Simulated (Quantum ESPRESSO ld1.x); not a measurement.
Values are calculated unless marked as measured or tabulated.
Q: The aim is the fermium ion Fm2+ in [Rn] 5f12. This ld1.x (Quantum ESPRESSO 7.5) run was made with `OMP_NUM_THREADS=1 ld1.x < ld1.in > ld1.out`. Can the result be used? Name any fault.

```
 &input
    zed=100.0,
    iswitch=1,
    rel=1,
    dft='PZ',
    config='[Rn] 5f12 5g1',
    prefix='ld1',
    max_out_wfc=37,
    file_charge='ld1.rho',
 /
```

Output (excerpt):

```
     Program LD1 v.7.5 starts

 %%%%%%%%%%%%%%%%%%%%%%%%%%%%%%%%%%%%%%%%%%%%%%%%%%%%%%%%%%%%%%%%%%%%%%%%%%%%%%
     Error in routine el_config (17):
     l not found:G
 %%%%%%%%%%%%%%%%%%%%%%%%%%%%%%%%%%%%%%%%%%%%%%%%%%%%%%%%%%%%%%%%%%%%%%%%%%%%%%

     stopping ...
```

A: No (refused). The line at issue: config='[Rn] 5f12 5g1'. The program stops in el_config with "l not found:G": the config string knows s, p, d and f alone. The sound input gives -34716.148 hartree.
